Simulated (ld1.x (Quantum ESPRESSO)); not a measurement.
**Pseudopotential generation for Al: PAW, LDA (PZ), non-relativistic.**

ld1.x (Quantum ESPRESSO) 7.5 input, shortened:

```
&input
   title='Al', zed=13., rel=0, dft='PZ', iswitch=3,
   config='[Ne] 3s2 3p0.5 3d-2'
 /
 &inputp
   pseudotype=3, lpaw=.true., tm=.true., lloc=-1, rcloc=1.60,
   nlcc=.true., new_core_ps=.true., rcore=1.05,
   which_augfun='PSQ', rmatch_augfun_nc=.true.
 /
6
3S  1  0   2.00   0.00  1.20  1.60  0.0
3S  1  0   0.00   1.55  1.20  1.60  0.0
3P  2  1   0.50   0.00  2.25  2.45  0.0
3P  2  1   0.00   0.65  2.25  2.45  0.0
3D  3  2  -2.00   0.15  1.90  2.35  0.0
3D  3  2  -2.00   1.10  1.90  2.35  0.0
 &test
   configts(1)='3s2 3p0.5'
 /
```

All-electron outer shells of the reference configuration (LDA (PZ), non-relativistic, ld1.x):

```csv
shell,level (eV),outermost node (bohr),outermost maximum (bohr)
3s,-11.16,0.80,2.03
3p,-5.79,0.82,2.52
```

Task: Is a potential produced?

Result: No. ld1.x (Quantum ESPRESSO) 7.5 stopped with "run_pseudo: Errors in PS-KS equation": the pseudo-atom solver did not find the valence states with the expected number of nodes, which is the usual sign of a ghost state. Before that it printed "Warning: n=1, l=0 expected 0 nodes, found 1".

Cost: the calculation behind this lasted 0.32 s of wall time on one thread (processor not recorded).
